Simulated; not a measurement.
Relaxed structures of C2H4SSi, singlet (PBE0-D4/def2-TZVP; forces vanish, vibrations not checked; lower isomers may exist, and structures with a doubtful reference or unclear bonds are left out; Å). Basis: def2-TZVPP; cores frozen in the correlated methods.

Task: Rank them by CCSD(T) energy, lowest first, and give each one's height above the lowest. Links in brackets join atoms within 1.22 times the sum of their covalent radii (1.1 for two metals). (Judge from chemistry; the value comes from the calculation.)
A.
C₂H₄SSi ([SiH3]C#CS)
```
8
angstrom
C 0.1289 0.2290 -0.0876
C 1.1907 0.8150 -0.0434
S 2.5989 1.7218 -0.0598
Si -1.4504 -0.6674 -0.1384
H 3.3367 0.8832 0.6923
H -2.5344 0.1844 0.4115
H -1.7816 -1.0367 -1.5372
H -1.3232 -1.8979 0.6814
```
B.
C₂H₄SSi (C#CS[SiH3])
```
8
angstrom
C 2.0467 1.1190 0.0818
C 1.3751 0.1759 0.4140
S 0.4698 -1.1551 0.8992
Si -1.3356 -0.5967 -0.1367
H 2.6420 1.9513 -0.2103
H -1.8231 0.7072 0.3702
H -1.0764 -0.5203 -1.5933
H -2.2986 -1.6814 0.1751
```
C.
C₂H₄SSi ([C][C][SH][SiH3])
```
8
angstrom
C 1.8945 1.1288 0.0257
C 1.3192 0.0548 0.3101
S 0.3070 -1.1059 0.9015
Si -1.5380 -0.4687 -0.1560
H 0.5094 -2.2134 0.1272
H -1.8381 0.8171 0.4992
H -1.1652 -0.3631 -1.5786
H -2.5797 -1.4967 0.0943
```

Result: By the calculation: B (0.00 kcal/mol), A (3.78 kcal/mol), C (79.51 kcal/mol). Heights count from the lowest.

No T1 diagnostic of these runs exceeds 0.018.

For scale, one of the runs: CCSD(T)/def2-TZVPP, 202 basis functions, launched by `dft run in.yaml --threads 2 --pin off --events-out ev --progress --plain --max-ram 4352MiB`. Hardware: 2 CPU threads of an Arm Neoverse V2, shared host. Wall time 44 s; peak host memory 2.4 GiB.
